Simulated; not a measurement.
`C[O][Ti]([SH])([Cl])[Cl]` + `CCS[SiH3]` → `CCS[SiH2]C` + `[OH][Ti]([SH])([Cl])[Cl]`  (formal exchange of groups at a C–O bond)

Gas-phase electronic energies from the program, PBE0-D4/def2-TZVP geometries. CCSD(T)/CBS adds triple-zeta CCSD(T) − MP2 to the extrapolated MP2 energy (def2 sets, frozen cores). This one scheme is used for every species. DFT in def2-TZVPP. B3LYP here is the variant with VWN-RPA as its local correlation; programs differ in this. For Ti outer-core shells are correlated without core-valence functions, which leaves a few kJ/mol of doubt a bond. Scalar relativity is left out up to krypton. Each species was taken in one conformer, which may not be the lowest.

`C[O][Ti]([SH])([Cl])[Cl]`:

Cartesian coordinates in Å:
```
C -0.227 1.479 -1.331
O -0.086 0.432 -0.420
Ti -0.084 -0.970 0.579
S 1.462 -0.486 2.173
Cl -2.057 -1.288 1.492
Cl 0.514 -2.751 -0.560
H -1.250 1.862 -1.294
H 0.470 2.280 -1.070
H -0.006 1.120 -2.339
H 1.263 -1.678 2.771
```

`CCS[SiH3]`:

Cartesian coordinates in Å:
```
C 1.137 -1.158 -1.348
C 0.558 -0.438 -0.147
S -0.925 0.503 -0.652
Si -1.448 1.349 1.223
H 0.414 -1.857 -1.772
H 2.026 -1.721 -1.056
H 1.423 -0.450 -2.129
H 1.287 0.257 0.275
H 0.274 -1.150 0.630
H -2.661 2.171 0.991
H -1.734 0.292 2.231
H -0.350 2.202 1.754
```

`CCS[SiH2]C`:

Cartesian coordinates in Å:
```
C 1.274 -0.087 -2.090
C -0.194 0.203 -1.858
S -0.532 1.152 -0.336
Si -0.296 -0.361 1.145
C -0.873 0.350 2.770
H 1.687 -0.715 -1.298
H 1.412 -0.609 -3.041
H 1.854 0.838 -2.118
H -0.599 0.821 -2.661
H -0.784 -0.716 -1.831
H -1.103 -1.549 0.744
H 1.120 -0.813 1.256
H -0.279 1.227 3.039
H -1.921 0.648 2.712
H -0.766 -0.390 3.566
```

`[OH][Ti]([SH])([Cl])[Cl]`:

Cartesian coordinates in Å:
```
O 0.019 1.677 -0.431
Ti -0.138 -0.050 -0.243
S 0.415 -0.431 1.923
Cl -2.182 -0.741 -0.623
Cl 1.247 -1.127 -1.549
H 0.450 2.423 -0.850
H 0.189 -1.752 1.772
```

Task: Is it downhill or uphill in electronic energy at CCSD(T)/CBS, and by how much? (Estimate.)

Result: the program gave: Downhill: ΔE = -0.79 eV.

Task: What do these levels give: r2SCAN-D4, PBE0-D4, B3LYP-D4, ωB97X-V, ωB97M-V, B2PLYP, PBE0, B3LYP, SCS-MP2/def2-TZVPP, CCSD(T)/def2-TZVPP, HF/CBS(def2), CCSD/CBS(def2)? (An estimate is asked.)

Result: the program gave: r2SCAN-D4 -0.79, PBE0-D4 -0.79, B3LYP-D4 -0.72, ωB97X-V -0.76, ωB97M-V -0.83, B2PLYP -0.70, PBE0 -0.78, B3LYP -0.68, SCS-MP2/def2-TZVPP -0.70, CCSD(T)/def2-TZVPP -0.73, HF/CBS(def2) -0.64, CCSD/CBS(def2) -0.80 eV.

Largest T1 diagnostic among the species: 0.026, so the coupled-cluster value is less sure than usual.

In def2-TZVPP, CCSD(T) changes the Hartree–Fock value by −0.10 eV (the triples alone add +0.01 eV) and MP2 changes it by −0.13 eV. The D4 term adds −0.04 eV with B3LYP and −0.02 eV with PBE0; it sums over pairs of atoms, weighted by their polarisabilities, and B3LYP, whose exchange is more repulsive, gets the larger term.

Wall-clock times of runs on species here (7 to 15 atoms): PBE0-D4/def2-TZVPP single point (4 runs), 2.1 to 7.5 s each on 2 to 4 threads, plus one NVIDIA H100 GPU for 2 of the runs; B3LYP-D4/def2-TZVPP single point (4 runs), 2.6 to 12 s each on 2 to 4 threads, plus one NVIDIA H100 GPU for 2 of the runs; wB97X-V/def2-TZVPP single point (4 runs), 4.3 to 16 s each on 2 to 4 threads, plus one NVIDIA H100 GPU for 2 of the runs; B97M-V/def2-TZVPP single point (2 runs), 12 to 17 s each on 2 to 4 threads; wB97M-V/def2-TZVPP single point (4 runs), 6 to 26 s each on 2 to 4 threads, plus one NVIDIA H100 GPU for 2 of the runs; PBE0-D4/def2-TZVP vibrational analysis (2 runs), 2.1 to 6.6 min each on 2 to 4 threads. They ran on AMD EPYC 7R13 or Arm Neoverse V2 (where recorded). Some hosts and some GPUs were shared with other jobs. The program was a development build.
